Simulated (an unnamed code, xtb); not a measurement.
# Two structures of C2H5BSi

We compare a, `[SiH3]C1=CB1`, a singlet, with b, a singlet given by its coordinates. Both are isolated molecules in the gas phase, relaxed with PBE0-D3(BJ)/pcseg-1.

a (Å):

```xyz
9

C    -1.3534    0.1924   -1.1034
C    -1.7816    0.0631    0.1787
B    -0.7439    1.0631   -0.0654
Si   -1.6163   -0.4863   -2.8133
H    -0.3261   -1.0516   -3.3023
H    -2.6621   -1.5510   -2.8233
H    -2.0352    0.6309   -3.7076
H    -2.5042   -0.5433    0.7226
H     0.0142    1.9158    0.2660
```

b (Å):

```xyz
9

C    -2.0470   -0.6819   -2.4428
C    -1.1906    0.4357   -0.3436
B    -1.1039   -0.8899   -1.2816
Si   -1.8938    0.9770   -1.9699
H    -0.2798   -1.7586   -1.1561
H    -2.3491   -1.2817   -3.2950
H    -1.7829    2.2689   -2.7186
H    -1.9361    0.3623    0.4559
H    -0.2636    0.8656    0.0518
```

Close contacts (Å): C1–B3 1.51, C1–Si4 1.73, C2–B3 1.63, C2–Si4 1.85, B3–Si4 2.14, C1–H6 1.08, C2–H8 1.10, C2–H9 1.10, B3–H5 1.20, Si4–H7 1.50.

**Question.** Which of the two would you expect CCSD(T)/def2-TZVP electronic energies to favour?

**Answer.** Structure b; the calculation gives E(b) − E(a) = −6.1 kcal/mol.

Level by level:

```csv
level,geometry,E(b) − E(a) (kcal/mol),departure from the last row (kcal/mol),"job, with rough time for the two"
PBE0-D3(BJ)/pcseg-1,PBE0-D3(BJ)/pcseg-1,−6.1,0.0,"optimisation, 31 s"
HF/def2-TZVP,PBE0-D3(BJ)/pcseg-1,+9.3,+15.4,part of the CCSD(T) run
MP2/def2-TZVP,PBE0-D3(BJ)/pcseg-1,−7.7,−1.6,part of the CCSD(T) run
CCSD(T)/def2-TZVP,PBE0-D3(BJ)/pcseg-1,−6.1,,"single point, 23 s"
```

HF/def2-TZVP puts the two in the other order. The largest departure from CCSD(T)/def2-TZVP is that of HF/def2-TZVP, 15.4 kcal/mol. Levels run at GFN2-xTB geometries aren't shown.

With harmonic frequencies from PBE0-D3(BJ)/pcseg-1 (ideal gas, rigid rotor, one conformer each, 298.15 K, 1 atm): the zero-point term adds +3.2 kcal/mol; ΔH is −3.5 and ΔG −1.8 kcal/mol.

The correlated steps freeze 8 core orbitals. Mirror images aren't counted in ΔG. Run with the unnamed code; the last row on 2 threads of Intel(R) Xeon(R) Platinum 8488C (Sapphire Rapids) on a shared host.
